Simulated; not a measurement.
Results of a calculation; reference values are marked as such.
All-electron atom: At82+ in [He] 2s1 (the NIST ground configuration).

Level of theory: Dirac Kohn-Sham, exchange-only PBE, spin-unpolarised, spherical densities, finite nucleus; Fermi nuclear charge, rms radius 5.5391 fm (a radial shooting solver on a logarithmic mesh with Libxc functionals).

Energy parts (Ry):
part                   energy
total             -18054.9196
kinetic            23040.0875
electron-nucleus  -41302.6735
Hartree              352.9504
exchange            -145.2839

Orbitals (lengths in bohr, moments of r in powers of bohr; r(90%) holds 90 % of the orbital's charge):
| orbital | occ. | eigenvalue (Ry) | <1/r> | r(90%) |
|---|---|---|---|---|
| 1s1/2 | 2 | -7877.717 | 107.5 | 0.0280 |
| 2s1/2 | 1 | -1985.357 | 28.03 | 0.0955 |
| 2p1/2 | 0 | -1969.228 | 27.92 | 0.0823 |
| 2p3/2 | 0 | -1754.175 | 21.87 | 0.0932 |
| 3s1/2 | 0 | -849.5651 | 11.67 | 0.210 |

The highest occupied level is 2s1/2 at -27012 eV. Summed over all electrons, <r^2> = 0.005089 bohr^2, which gives a Langevin (diamagnetic) susceptibility term of -0.00403 x 10^-6 cm^3/mol. The electron density at the nucleus is 3.122e+06 e/bohr^3.

Timing: the run behind this took 0.03 s on one thread (processor not recorded).
